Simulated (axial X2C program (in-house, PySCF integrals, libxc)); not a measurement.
Worked dissociation energy of FrP⁺: CCSD(T), two-component

Computed with an in-house relativistic program for diatomic molecules. Two-component (2c) means X2C with spin–orbit coupling and atomic mean-field two-electron Coulomb and Gaunt terms. Basis: Fr dyall-cv3z [16s18p12d6f1g], P dyall-v3z [8s7p2d1f] (cores contracted in-house); Gaussian nuclei, density fitting, unrestricted open shells. Masses: Fr 223.020 u, P 30.974 u.

Molecular state: Ω = 3/2 (⟨Sz⟩ = 1.50, ⟨Lz⟩ = 0.00 at HF).

Correlated methods: 13 electrons correlated (number of frozen shells: Fr 5 s, 4 p, 3 d, 1 f; P 2 s, 1 p), 267 virtual spin orbitals or spinors in MP2, 90 natural virtuals in coupled cluster.

```
E(Fr+) (2M_J = 0) : -24274.025415 hartree
E(P) (2M_J = 3)   : -341.594998 hartree
E(FrP⁺) at Re     : -24615.623919 hartree
ωe                : 54.7 cm⁻¹
ωexe              : 1.02 cm⁻¹
```

Task: Work out De and D0.

Result: De = -24274.025415 + (-341.594998) − (-24615.623919) = 0.00351 hartree = 0.095 eV. The zero-point energy is ωe/2 − ωexe/4 = 27 cm⁻¹ = 0.003 eV, so D0 = 0.092 eV.

The state is a single determinant with fixed occupations, the lowest that a limited PBE0 search found. De is counted from the lowest determinant-based energies of the atoms at the same level, without counterpoise correction. CCSD and (T) use frozen natural virtuals with an MP2 correction for the truncation; (T) itself is uncorrected, so its De runs slightly low. With several unpaired electrons one determinant need not be a pure state. This is the top spin component of a Σ state; components of lower Ω are not single determinants and can lie lower.

The bond is weak, and without diffuse functions and with truncated virtuals even CCSD(T) can be tens of per cent off in De.

Each atomic determinant is the lowest at this level and need not be a pure J level. Totals compare only within one Hamiltonian and basis.

Run time: the run behind this (2 atoms in its input) took 51 s of wall time on one thread of Arm Neoverse V1. The host was shared with other jobs.
